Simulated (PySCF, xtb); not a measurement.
CH₈N₂Si₃, SMILES N[Si@@H]1N=C([SiH3])[SiH2]1.

GFN2-xTB run with xtb at its own geometry gives an orbital gap of 1.68 eV and a dipole moment of 1.85 D.

Geometry optimised at B3LYP-D3(BJ)/def2-SVP. The structure was generated by enumeration; whether it is a known compound was not checked. One conformer was computed; it need not be the lowest.

Problem. What does PBE/def2-TZVP in PySCF give? (The exact figures need the calculation; the answer reports its results.)

Solution. gap 2.58 eV (levels -5.02 and -2.44 eV), dipole 1.82 D.
